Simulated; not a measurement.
Effect of the nuclear size on neutral thorium, [Rn] 6d2 7s2. Calculated with a radial shooting solver on a logarithmic mesh with Libxc functionals: Dirac Kohn-Sham, exchange-only LDA, spin-unpolarised, spherical densities, finite nucleus; open shells fill j = l - 1/2 first; Fermi nuclear charge, rms radius 5.7848 fm. The rms radius is varied about that value; shifts are against it.

[
 {"rms radius (fm)": "4.9923", "total energy shift (eV)": "-77.0", "density at nucleus (e/bohr^3)": "5.622e+06", "1s1/2 shift (meV)": "-30000", "2s1/2 shift (meV)": "-4950", "6s1/2 shift (meV)": "-13.7", "6p1/2 shift (meV)": "1.14", "7s1/2 shift (meV)": "-1.12", "6d3/2 shift (meV)": "1.16", "7p1/2 (empty) shift (meV)": "0.408"},
 {"rms radius (fm)": "5.3162", "total energy shift (eV)": "-46.2", "density at nucleus (e/bohr^3)": "5.435e+06", "1s1/2 shift (meV)": "-18000", "2s1/2 shift (meV)": "-2970", "6s1/2 shift (meV)": "-8.19", "6p1/2 shift (meV)": "0.681", "7s1/2 shift (meV)": "-0.671", "6d3/2 shift (meV)": "0.698", "7p1/2 (empty) shift (meV)": "0.244"},
 {"rms radius (fm)": "5.7848", "total energy shift (eV)": "0", "density at nucleus (e/bohr^3)": "5.194e+06", "1s1/2 shift (meV)": "0.000", "2s1/2 shift (meV)": "0.000", "6s1/2 shift (meV)": "0.000", "6p1/2 shift (meV)": "0.000", "7s1/2 shift (meV)": "0.000", "6d3/2 shift (meV)": "0.000", "7p1/2 (empty) shift (meV)": "0.000"},
 {"rms radius (fm)": "6.2939", "total energy shift (eV)": "52.2", "density at nucleus (e/bohr^3)": "4.964e+06", "1s1/2 shift (meV)": "20300", "2s1/2 shift (meV)": "3350", "6s1/2 shift (meV)": "9.25", "6p1/2 shift (meV)": "-0.767", "7s1/2 shift (meV)": "0.758", "6d3/2 shift (meV)": "-0.789", "7p1/2 (empty) shift (meV)": "-0.276"},
 {"rms radius (fm)": "6.8261", "total energy shift (eV)": "109", "density at nucleus (e/bohr^3)": "4.751e+06", "1s1/2 shift (meV)": "42400", "2s1/2 shift (meV)": "6990", "6s1/2 shift (meV)": "19.3", "6p1/2 shift (meV)": "-1.60", "7s1/2 shift (meV)": "1.58", "6d3/2 shift (meV)": "-1.65", "7p1/2 (empty) shift (meV)": "-0.575"}
]

Slopes of the eigenvalues against <r^2> in GHz/fm^2, as finite differences over the two radii next to the reference (eigenvalue slopes, not the field-shift constants of lines): 1s1/2 817000, 2s1/2 135000, 6s1/2 372, 6p1/2 -30.8, 7s1/2 30.5, 6d3/2 -31.7, 7p1/2 (empty) -11.1.

Timing: 5 timed runs behind this needed 0.2 s of wall time each, on one thread (processor not recorded).
